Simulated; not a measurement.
Program: an electronic-structure code.

The input (input.yaml):

```yaml
crystal:
  periodic: [false, false, false]
  atoms:
    - { symbol: Si, position_ang: [-0.087014, 0.042696, -0.214617] }
    - { symbol: O, position_ang: [-0.835388, 0.06186, 1.254157] }
    - { symbol: Si, position_ang: [-1.399681, -0.423131, 2.797695] }
    - { symbol: H, position_ang: [-2.434231, -1.492716, 2.613412] }
    - { symbol: H, position_ang: [-0.24139, -0.941269, 3.597059] }
    - { symbol: H, position_ang: [-1.995034, 0.787814, 3.446912] }
    - { symbol: Cl, position_ang: [2.039832, -0.239329, 0.053289] }
    - { symbol: H, position_ang: [-0.312099, 1.29904, -0.975895] }
    - { symbol: Cl, position_ang: [-0.820295, -1.622365, -1.383814] }
basis:
  gaussian: { orbitals: "6-31G" }
hamiltonian:
  xc: pbe0
  dispersion: d4
md:
  timestep: 0.5
  n_steps: 25
  ensemble: nve
  temperature: 300.0
  initial_velocities: maxwell_boltzmann
  seed: 378344
  temperature_schedule: [{ n_steps: 10, end_temperature: 100.0 }]
```

Launched with:

```bash
$ dft run input.yaml --threads 1 --pin off --max-ram 2048MiB --backend cpu --events-out ev --progress --plain --runs-dir out
```

Question: Does this input run?

Answer: The input was rejected before any iteration.

```
Error: invalid value for `md.temperature_schedule`: only applies to ensemble: nvt_langevin, nvt_nose_hoover or npt_langevin, whose set-point it moves — drop it or switch ensemble
```

Timing: the PBE0-D4/6-31G dynamics run behind this (9 atoms in its input) lasted 0.03 s of wall time on one thread of Arm Neoverse V1. The host was shared, so the time is rough. The program was a development build.
